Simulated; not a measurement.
A set of 12 reactions (substitution), with CCSD(T)/CBS values in kJ/mol:

```json
{"reaction": "`CN[SiH2][SiH2]N` + `OC#C[SiH3]` → `COC#C[SiH3]` + `N[SiH2][SiH2]N`", "ΔE": "-2.1"}
{"reaction": "`[AlH2][C]1=C[SiH2]C1` + NH₃ → `NC1=C[SiH2]C1` + `[AlH3]`", "ΔE": "29.2"}
{"reaction": "`OCBCl` + `[OH][GeH3]` → `ClBC[O][GeH3]` + H₂O", "ΔE": "2.0"}
{"reaction": "`O=CCC1CO1` + H₂S → `O=CCS` + `C1CO1`", "ΔE": "30.9"}
{"reaction": "`C[Se]CC#N` + `OCO` → `N#COCO` + `C[Se]C`", "ΔE": "79.3"}
{"reaction": "`CB/C=C/[SiH3]` + HCl → `[SiH3]/C=C/Cl` + `BC`", "ΔE": "73.3"}
{"reaction": "`FC(I)O[SiH3]` + HBr → `FC(Br)I` + `O[SiH3]`", "ΔE": "20.3"}
{"reaction": "`C=CC(F)(F)Cl` + `OCO` → `C=COCO` + `FC(F)Cl`", "ΔE": "43.0"}
{"reaction": "`CC(=S)O[SiH2]O` + `NBS` → `CNBS` + `O[SiH2]OC=S`", "ΔE": "54.2"}
{"reaction": "`[CH3][GeH]([CH3])[C]#N` + `[BH2][AlH][OH]` → `[BH2][AlH][O]C` + `[CH3][GeH2][C]#N`", "ΔE": "102.6"}
{"reaction": "`CC=C=C(O)Cl` + `C1N[SiH2]1` → `CN1C[SiH2]1` + `C=C=C(O)Cl`", "ΔE": "39.5"}
{"reaction": "`F[C]1=[CH][AlH]1` + `BS` → `BS[C]1=[CH][AlH]1` + H–F", "ΔE": "-55.7"}
```

Computed with an electronic-structure code on PBE0-D4/def2-TZVP structures; ΔE is electronic, products minus reactants. CBS: MP2 limit from def2 TZ/QZ plus the TZ coupled-cluster correction, frozen cores. This one scheme is used for every species. Double bonds are as drawn, so ΔE can hold a change between cis and trans. Functionals use def2-TZVPP. B3LYP here is the variant with VWN-RPA as its local correlation; programs differ in this. Elements past krypton have def2 core potentials. For Br, Ge, I, Se outer-core shells are correlated without core-valence functions, which leaves a few kJ/mol of doubt a bond. Scalar relativity is left out up to krypton. One conformer a species, not always the lowest.

(1) Give the mean, mean absolute and largest difference (level minus CCSD(T)/CBS, kJ/mol) for: r2SCAN-D4, PBE0-D4, B2PLYP, PBE, r2SCAN, B3LYP, HF/def2-TZVPP, MP2/def2-TZVPP, SCS-MP2/def2-TZVPP, CCSD/def2-TZVPP, CCSD(T)/def2-TZVPP, HF/def2-QZVPP, SCS-MP2/def2-QZVPP, HF/CBS(def2). (Best estimate.)

The largest T1 diagnostic in the set is 0.016, for `O[SiH2]OC=S` (customary mark 0.02).

CCSD(T)/CBS is a level of theory with its own doubt, and the functionals carry their triple-zeta basis error, so these figures describe this set and don't rank the functionals.

Results:

(1) Computed: 
```json
{"level": "r2SCAN-D4", "mean": "-2.0", "mean absolute": "7.7", "largest": "-16.3"}
{"level": "PBE0-D4", "mean": "-2.1", "mean absolute": "6.5", "largest": "-16.4"}
{"level": "B2PLYP", "mean": "-2.5", "mean absolute": "6.2", "largest": "13.6"}
{"level": "PBE", "mean": "-4.2", "mean absolute": "9.8", "largest": "20.6"}
{"level": "r2SCAN", "mean": "-2.2", "mean absolute": "8.2", "largest": "17.5"}
{"level": "B3LYP", "mean": "-3.6", "mean absolute": "10.2", "largest": "25.3"}
{"level": "HF/def2-TZVPP", "mean": "-2.0", "mean absolute": "11.4", "largest": "28.6"}
{"level": "MP2/def2-TZVPP", "mean": "-0.5", "mean absolute": "2.5", "largest": "-9.9"}
{"level": "SCS-MP2/def2-TZVPP", "mean": "-1.6", "mean absolute": "2.2", "largest": "-4.5"}
{"level": "CCSD/def2-TZVPP", "mean": "0.4", "mean absolute": "3.4", "largest": "10.7"}
{"level": "CCSD(T)/def2-TZVPP", "mean": "0.0", "mean absolute": "2.6", "largest": "6.7"}
{"level": "HF/def2-QZVPP", "mean": "-2.2", "mean absolute": "11.5", "largest": "28.5"}
{"level": "SCS-MP2/def2-QZVPP", "mean": "-1.5", "mean absolute": "1.8", "largest": "-4.6"}
{"level": "HF/CBS(def2)", "mean": "-2.2", "mean absolute": "11.5", "largest": "28.5"}
```

Wall times of runs on species here (2 to 15 atoms): PBE0-D4/def2-TZVPP single point (47 runs), 0.15 to 12 s each on 2 to 4 threads, plus one NVIDIA H100 GPU for 2 of the runs; r2SCAN-D4/def2-TZVPP single point (47 runs), 0.45 to 14 s each on 2 to 4 threads, plus one NVIDIA H100 GPU for 2 of the runs; CCSD(T)/def2-QZVPP single point (11 runs), 0.75 to 29 s each on 2 to 4 threads, plus one NVIDIA H100 GPU for 2 of the runs; PBE0-D4/def2-TZVP relaxation (47 runs), 0.6 to 59 s each on 2 to 4 threads, plus one NVIDIA H100 GPU for 2 of the runs; CCSD(T)/def2-TZVPP single point (47 runs), 0.25 s to 5.4 min each on 2 to 4 threads, plus one NVIDIA H100 GPU for 2 of the runs; PBE0-D4/def2-TZVP vibrational analysis (38 runs), 0.8 s to 4.5 min each on 2 to 4 threads. They ran on various AMD EPYC, Arm Neoverse and Intel Xeon processors (where recorded). Some hosts and some GPUs were shared, and the program was a development build.
